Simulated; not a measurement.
Reactions of `[OH][Ge]([OH])([OH])[Cl]`.

Program: an electronic-structure code. Geometries: PBE0-D4/def2-TZVP. ΔE: electronic, gas phase. CBS: MP2 limit from def2 TZ/QZ plus the TZ coupled-cluster correction, frozen cores. This one scheme is used for every species, atoms too. DFT in def2-TZVPP. Open shells (•) are unrestricted, without spin–orbit coupling. Spin–orbit coupling would lower the free atoms: a little for Cl, O; clearly for Ge. def2 core potentials past Kr. For Ge, Se, Sn outer-core shells are correlated without core-valence functions, so the limit isn't a true one: a few kJ/mol of doubt a bond, and 10 to 20 or more in all where bonds break to atoms. Scalar relativity is left out up to krypton. One conformer a species, not always the lowest.

| reaction | ωB97X-V (eV) | PBE-D4 (eV) | B2PLYP (eV) | PBE0-D4 (eV) |
| --- | --- | --- | --- | --- |
| `[OH][Ge]([OH])([OH])[Cl]` + H–F → `[OH][Ge]([OH])([F])[Cl]` + H₂O | -0.27 | -0.25 | -0.26 | -0.23 |
| `[OH][Ge]([OH])([OH])[Cl]` + HCl → `[OH][Ge]([OH])([Cl])[Cl]` + H₂O | -0.28 | -0.35 | -0.27 | -0.35 |
| `[OH][Ge]([OH])([OH])[Cl]` + H₂ → `[OH][GeH]([OH])[Cl]` + H₂O | 0.22 | 0.18 | 0.21 | 0.16 |
| `[OH][Ge]([OH])([OH])[Cl]` + `[SiH3]C([SiH3])S` → `[OH][GeH]([OH])[Cl]` + `OC([SiH3])([SiH3])S` | 1.42 | 1.28 | 1.48 | 1.39 |
| `[OH][Ge]([OH])([OH])[Cl]` + SiH₄ → `[OH][Ge]([OH])([SiH3])[Cl]` + H₂O | 0.26 | 0.05 | 0.28 | 0.11 |
| `[OH][Ge]([OH])([OH])[Cl]` + `[CH3][SnH2][SeH]` → `[CH3][Ge]([OH])([OH])[OH]` + `[Cl][SnH2][SeH]` | -0.36 | -0.35 | -0.35 | -0.35 |
| `[OH][Ge]([OH])([OH])[Cl]` + H₂O → `[OH][Ge]([OH])([OH])[OH]` + HCl | 0.28 | 0.35 | 0.27 | 0.35 |
| `[OH][Ge]([OH])([OH])[Cl]` → Cl• + Ge• + 3 H• + 3 O• | 29.88 | 30.37 | 29.35 | 29.38 |
| `[OH][Ge]([OH])([OH])[Cl]` → `[OH][Ge]([OH])[Cl]`• + `[OH]`• | 4.70 | 4.50 | 4.56 | 4.52 |
| `[OH][Ge]([OH])([OH])[Cl]` → `[OH][Ge][Cl]` + `OO` | 4.74 | 4.23 | 4.63 | 4.63 |

Q: Give the CCSD(T)/CBS values in the same order. (An estimate is asked.)

A: the program gave: -0.22, -0.30, 0.19, 1.48, 0.18, -0.38, 0.29, 30.09, 4.85, 4.79 eV.

Largest T1 diagnostic: 0.014, for `[OH][Ge]([OH])[Cl]`•.

Wall times of runs on species here (2 to 13 atoms): PBE-D4/def2-TZVPP single point (20 runs), 0.1 to 3.7 s each on 2 to 4 threads; wB97X-V/def2-TZVPP single point (20 runs), 0.15 to 12 s each on 2 to 4 threads; CCSD(T)/def2-TZVPP single point (20 runs), 0.1 s to 14 min each on 2 to 4 threads, plus one NVIDIA H100 GPU for 4 of the runs; PBE0-D4/def2-TZVP vibrational analysis (15 runs), 0.15 s to 3.6 min each on 2 to 4 threads. They ran on various AMD EPYC and Arm Neoverse processors (where recorded). Some hosts and some GPUs were shared, so the times are rough. The program was a development build.
